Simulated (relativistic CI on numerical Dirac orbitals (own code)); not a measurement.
**Rf³²⁺: q coefficients and field-shift factors**

Method of calculation: Dirac-Coulomb-Breit CI, orbitals from a KLI potential per configuration, derivatives by finite differences, unscaled Slater integrals, QED left out (own radial code, finite nucleus).

Configurations in the expansion (outside the closed core [Kr] 4d10 4f14 5s2): 5p6 5d4, 5p6 5d3 5f, 5p5 5d5, 5p6 5d2 5f2, 5p6 5d2 6s2. Levels of other configurations are missing.

With x = (α/α₀)² − 1 an excitation energy changes as ω = ω₀ + qx; K = 2q/ω₀ is the relative enhancement. Terms are leading LS components, so labels can repeat. The field-shift factor is F = δν/δ⟨r²⟩ for the transition from the lowest level.

Lowest level 5p6 5d4 3P_0.

```tsv
Level	ω₀ (cm⁻¹)	q (cm⁻¹)	K	F (GHz/fm²)
5p6 5d4 5D_1	175695	201000	2.29	43.1
5p6 5d4 3F_4	209144	200300	1.92	44.9
5p6 5d4 5D_2	213712	206500	1.93	46.2
5p6 5d4 3F_3	221935	204400	1.84	46.3
5p6 5d4 5D_0	372829	400800	2.15	87.4
5p6 5d4 5D_2	373876	395900	2.12	86.5
5p6 5d4 3H_4	383679	402100	2.1	88.1
5p6 5d4 5D_3	386222	402000	2.08	88.2
5p6 5d4 3H_5	399386	399900	2	88.6
5p6 5d4 3D_1	406878	403800	1.98	89.7
5p6 5d4 1I_6	409488	400100	1.95	89.1
5p6 5d4 3F_3	415809	398500	1.92	89.3
5p6 5d4 3G_4	420009	401700	1.91	90.1
```

At this charge energies of transitions that change n are usually good to better than 1 %, and those within a shell (Δn = 0) to a few per cent. Terms inside the open d or f shell come out 10 to 20 % too wide with unscaled integrals.
